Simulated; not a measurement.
The numbers below are computed, except where a source is named.
Ionisation of the thorium ion Th+, [Rn] 6d1 7s2, to Th2+, [Rn] 5f1 6d1, under several functionals. Dirac Kohn-Sham, spin-unpolarised, spherical densities, point nucleus; open shells are shared between the two j in proportion to 2j + 1; a radial shooting solver on a logarithmic mesh with Libxc functionals.

[
 {"functional": "LDA (Slater exchange, Perdew-Zunger correlation)", "E(Th+) (hartree)": "-26522.8217", "Exc (hartree)": "-445.7221", "IE (eV)": "12.490", "-e(HOMO) (eV)": "9.414", "<r> HOMO (bohr)": "2.905", "IE error (eV)": "+0.390"},
 {"functional": "B86b exchange with PBE correlation", "E(Th+) (hartree)": "-26537.9910", "Exc (hartree)": "-461.0181", "IE (eV)": "12.216", "-e(HOMO) (eV)": "9.263", "<r> HOMO (bohr)": "2.907", "IE error (eV)": "+0.116"},
 {"functional": "RPBE", "E(Th+) (hartree)": "-26536.9845", "Exc (hartree)": "-460.0013", "IE (eV)": "12.004", "-e(HOMO) (eV)": "9.193", "<r> HOMO (bohr)": "2.905", "IE error (eV)": "-0.096"},
 {"functional": "PBE", "E(Th+) (hartree)": "-26536.2951", "Exc (hartree)": "-459.3065", "IE (eV)": "12.185", "-e(HOMO) (eV)": "9.244", "<r> HOMO (bohr)": "2.907", "IE error (eV)": "+0.085"}
]

NIST Atomic Spectra Database: 12.1 eV (measured). Closest: PBE. The Delta-SCF values span 0.49 eV, the total energies 15.17 hartree. The highest occupied level is 6d5/2. Spin polarisation and multiplet splitting are left out, so open shells lie too high by an amount that depends on their filling. Sharing an open shell by 2j + 1 raises it above the true ground level by a part of the spin-orbit splitting, which enters the differences from NIST.

Beside tabulated values, note that spin-unpolarised runs miss the spin-polarisation part of the exchange energy of open shells.

Cost: 8 timed runs behind this took 0.28 to 0.31 s of wall time each (median 0.3 s), on one thread (processor not recorded).
